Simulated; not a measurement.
Consider the substitution at a C–C bond: `CC(C)CCS` + `BO` → `BOCCS` + `CCC`.

Isolated molecules relaxed with PBE0-D4/def2-TZVP; ΔE leaves out vibrations. CCSD(T)/CBS is the MP2 limit (def2-TZVPP, def2-QZVPP) plus CCSD(T) − MP2 in def2-TZVPP, frozen cores. This one scheme is used for every species. DFT in def2-TZVPP. Each species was taken in one conformer, which may not be the lowest.

Problem. Is it downhill or uphill in electronic energy at CCSD(T)/CBS, and by how much? (Estimate.)

Solution. Computed: Uphill: ΔE = +45.1 kJ/mol.

Problem. What do these levels give: LDA (SPW92), r2SCAN-D4, r2SCAN, LC-ωPBE, HF/def2-QZVPP, SCS-MP2/def2-QZVPP? (An estimate is asked.)

Solution. Computed: LDA (SPW92) 43.4, r2SCAN-D4 38.7, r2SCAN 36.3, LC-ωPBE 36.4, HF/def2-QZVPP 19.9, SCS-MP2/def2-QZVPP 44.1 kJ/mol.

Largest T1 diagnostic among the species: 0.014.

In def2-TZVPP, CCSD(T) changes the Hartree–Fock value by +23.5 kJ/mol (the triples alone add +2.5 kJ/mol) and MP2 changes it by +31.7 kJ/mol. From BLYP to BHLYP (50 % exact exchange), in def2-TZVPP and without D4, ΔE moves by +8.2 kJ/mol.

Wall-clock times of runs on species here: PBE0-D4/def2-TZVP vibrational analysis (3 runs), 13 s to 2.9 min each. They ran on 2 to 4 threads (processor not recorded). Development build of the program.
